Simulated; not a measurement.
Input:

Input:
```yaml
crystal:
  periodic: [false, false, false]
  atoms:
    - {symbol: Cd, position_ang: [0.34110285, 0.02362310, 0.39285555]}
    - {symbol: Cl, position_ang: [1.14225306, 0.37527594, -1.98908894]}
    - {symbol: Cl, position_ang: [-2.10536699, -0.44197646, 0.87984973]}
basis:
  gaussian:
    orbitals: def2-TZVPD
hamiltonian:
  xc: {name: HSE06}
total_charge: -1
magnetization: {spin_polarized: true, initial_magnetization: 1}
output: {forces: true}
```

### Question
Predict the final energy.

### Answer
-1088.02322 Eh (HSE06/def2-TZVPD). The basis has 132 functions.

The spin state was set by rule; other spins were not relaxed.
